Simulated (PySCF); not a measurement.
Q: Give a PBE0-D3(BJ)/def2-SVP geometry of `C=C[SiH]1N[SiH2]N[SiH2]N1`.

A: 
```xyz
19
C2H11N3Si3 angstrom
C      3.480   -0.019   -0.929
C      2.450    0.247   -0.116
Si     0.682   -0.154   -0.558
N     -0.252    1.322   -0.550
Si    -1.972    1.426   -0.364
N     -2.479   -0.186    0.046
Si    -1.672   -1.375    1.029
N      0.013   -1.230    0.642
H      3.331   -0.498   -1.904
H      4.516    0.222   -0.665
H      2.662    0.727    0.850
H      0.700   -0.789   -1.913
H      0.287    2.182   -0.591
H     -2.281    2.465    0.671
H     -2.728    1.801   -1.602
H     -3.333   -0.504   -0.400
H     -1.856   -1.187    2.505
H     -2.283   -2.697    0.678
H      0.685   -1.749    1.199
```

Orientation and origin are arbitrary. Atoms count from 1 in this order. The 6-membered ring Si3–N4–Si5–N6–Si7–N8 has internal angles of 105.0° to 129.1° (sum 699°, against 720° for a flat polygon); it is puckered, 0.22 Å rms from its mean plane, widest ring torsion 39°. N6 (nitrogen bridging silicon atoms) is planar (angles 129.1°, 115.6° and 115.2°, sum 359.9°, 0.03 Å off the plane of its three neighbours). Si5 (SiH2 silicon) is distorted tetrahedral (angles from 105.0° to 115.3°). Si3 (SiH silicon) is tetrahedral (angles from 107.1° to 111.6°).

Bonds between heavy atoms (Å): C1=C2 1.339, C2–Si3 1.866, Si3–N4 1.746, N4–Si5 1.733, Si5–N6 1.739, N6–Si7 1.740, Si7–N8 1.734, Si3–N8 1.745.

Computed, not measured: PBE0-D3(BJ)/def2-SVP geometry optimisation, gas phase in PySCF.

Point group: near Cs, missed by 0.13 Å at most; the miss may be what the optimiser left on a soft mode. Not checked by PBE0-D3(BJ)/def2-SVP frequencies. The numbers are those of one conformer (C1–C2–Si3–N4 -121°, C2–Si3–N4–Si5 -158°, Si3–N4–Si5–N6 8°, N4–Si5–N6–Si7 36°, Si5–N6–Si7–N8 -39°).

Timing: the PBE0-D3(BJ)/def2-SVP geometry optimisation behind this (19 atoms in its input) took 3.7 min (wall time) on one thread of Arm Neoverse V2, with a peak memory of 0.77 GiB. The host was shared with other jobs, which can slow a run.
